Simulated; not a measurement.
Results of a calculation; reference values are marked as such.
Ionisation ladder of einsteinium, from Es LXVII to Es LXXXVIII. Each ion is in the ground configuration listed by NIST, and IE = E(next ion) - E(this ion). Code: a radial shooting solver on a logarithmic mesh with Libxc functionals. Model: Dirac Kohn-Sham, BLYP, spin-unpolarised, spherical densities, finite nucleus; open shells fill j = l - 1/2 first; Fermi nuclear charge, rms radius 5.85 fm (estimated from 0.836 A^(1/3) + 0.57 fm).

species	configuration	E (hartree)	IE, Delta-SCF (eV)	-e(HOMO) (eV)	HOMO	<r> HOMO (bohr)	IE, NIST (eV)	kind	error (eV)
Es LXVII	[Ar] 3d10 4s2 4p3	-30120.8624	4712.0	4670.7	4p3/2	0.278	4700	theory	+12.0
Es LXVIII	[Ar] 3d10 4s2 4p2	-29947.6980	5279.0	5233.0	4p1/2	0.251	5260	theory	+19.0
Es LXIX	[Ar] 3d10 4s2 4p1	-29753.6980	5371.0	5325.0	4p1/2	0.250	5350	theory	+21.0
Es LXX	[Ar] 3d10 4s2	-29556.3167	5624.6	5580.1	4s1/2	0.255	5600	theory	+24.6
Es LXXI	[Ar] 3d10 4s1	-29349.6157	5713.7	5669.1	4s1/2	0.254	5690	theory	+23.7
Es LXXII	[Ar] 3d10	-29139.6426	8964.3	8870.9	3d5/2	0.124	8960	theory	+4.3
Es LXXIII	[Ar] 3d9	-28810.2102	9152.0	9057.9	3d5/2	0.123	9140	theory	+12.0
Es LXXIV	[Ar] 3d8	-28473.8791	9341.2	9246.4	3d5/2	0.123	9330	theory	+11.2
Es LXXV	[Ar] 3d7	-28130.5968	9531.7	9436.2	3d5/2	0.122	9530	theory	+1.7
Es LXXVI	[Ar] 3d6	-27780.3119	9723.7	9627.5	3d5/2	0.121	9720	theory	+3.7
Es LXXVII	[Ar] 3d5	-27422.9735	9917.0	9820.1	3d5/2	0.121	9910	theory	+7.0
Es LXXVIII	[Ar] 3d4	-27058.5322	10411.1	10309.5	3d3/2	0.115	10400	theory	+11.1
Es LXXIX	[Ar] 3d3	-26675.9312	10615.2	10512.9	3d3/2	0.114	10590	theory	+25.2
Es LXXX	[Ar] 3d2	-26285.8287	10820.7	10717.8	3d3/2	0.114	10810	theory	+10.7
Es LXXXI	[Ar] 3d1	-25888.1744	11027.5	10923.9	3d3/2	0.113	11010	theory	+17.5
Es LXXXII	[Ar]	-25482.9201	11595.2	11507.3	3p3/2	0.133	11570	theory	+25.2
Es LXXXIII	[Ne] 3s2 3p5	-25056.8037	11771.4	11683.2	3p3/2	0.132	11740	theory	+31.4
Es LXXXIV	[Ne] 3s2 3p4	-24624.2127	11947.9	11859.6	3p3/2	0.132	11930	theory	+17.9
Es LXXXV	[Ne] 3s2 3p3	-24185.1370	12124.4	12036.1	3p3/2	0.131	12110	theory	+14.4
Es LXXXVI	[Ne] 3s2 3p2	-23739.5743	13872.3	13770.6	3p1/2	0.114	13810	theory	+62.3
Es LXXXVII	[Ne] 3s2 3p1	-23229.7768	14075.5	13974.0	3p1/2	0.114	14030	theory	+45.5
Es LXXXVIII	[Ne] 3s2	-22712.5126	14519.1	14427.3	3s1/2	0.122	14460	theory	+59.1

Reference values: NIST Atomic Spectra Database (exp. = measured, semi-emp. = semi-empirical, theory = theoretical value adopted there). The ionisation energy per charge of the ion left behind rises most, in proportion, at Es LXXII ([Ar] 3d10), from 80.474 to 124.50 eV. Spin polarisation and multiplet splitting are left out, so open shells lie too high by an amount that depends on their filling.

Beside tabulated values, note that spin-unpolarised runs miss the spin-polarisation part of the exchange energy of open shells.

Cost: 23 timed runs behind this took 0.04 to 0.08 s of wall time each (median 0.06 s), on one thread (processor not recorded).
